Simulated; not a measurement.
`[CH3][Ge]([F])([F])[C]#N` + `[SiH3]S` → `N#CS[SiH3]` + `[CH3][GeH]([F])[F]` at 700 K and 1 bar (substitution at a C–Ge bond).

Isolated molecules relaxed with PBE0-D4/def2-TZVP; ΔE leaves out vibrations. CBS: MP2 limit from def2 TZ/QZ plus the TZ coupled-cluster correction, frozen cores. For Ge outer-core shells are correlated without core-valence functions, which leaves a few kJ/mol of doubt a bond. Scalar relativity is left out up to krypton.

| species | CCSD(T)/CBS energy (Eh) | H − E (kJ/mol) | S (J/(mol·K)) |
| --- | --- | --- | --- |
| `[CH3][Ge]([F])([F])[C]#N` | -2408.38760 | 210.6 | 489.2 |
| `[SiH3]S` | -689.27336 | 135.5 | 340.5 |
| `N#CS[SiH3]` | -781.39734 | 151.5 | 404.1 |
| `[CH3][GeH]([F])[F]` | -2316.24489 | 193.0 | 418.9 |

H − E and S are ideal-gas, rigid-rotor, harmonic terms from PBE0-D4/def2-TZVP. 1 Eh = 2625.50 kJ/mol, R = 8.31446 J/(mol·K).

Question: By hand: ΔE, ΔH, ΔS and ΔG.

Answer: ΔE = (-781.39734) + (-2316.24489) − (-2408.38760) − (-689.27336) = 0.01873 Eh = 49.2 kJ/mol. Δ(H − E) = 151.5 + 193.0 − 210.6 − 135.5 = -1.6, so ΔH = 47.6 kJ/mol. ΔS = 404.1 + 418.9 − 489.2 − 340.5 = -6.7 J/(mol·K). ΔG = 47.6 − 700 × (-6.7)/1000 = 52.3 kJ/mol.

Question: By hand: the equilibrium constant, and the temperature at which ΔG would vanish if ΔH and ΔS stayed fixed.

Answer: log₁₀ K = −ΔG/(RT ln 10) = -3.9. ΔH and −TΔS have one sign here, so there is no such temperature.

The number of gas molecules stays the same, so ΔS is small and ΔH decides. A doubt of 5 kJ/mol in ΔE shifts log₁₀ K by 0.4 here. These are equilibria of isolated gas molecules and say nothing of rates. Largest T1 diagnostic: 0.014 (customary marks: 0.02 for closed shells, 0.045 for open ones).

Wall times of runs on species here (6 to 9 atoms): PBE0-D4/def2-TZVP relaxation (4 runs), 7.5 to 25 s each; PBE0-D4/def2-TZVP vibrational analysis (4 runs), 28 s to 3.1 min each. They ran on 2 to 4 threads of Arm Neoverse V1 or Intel Xeon Platinum 8488C (where recorded). Some hosts were shared, and the program was a development build.
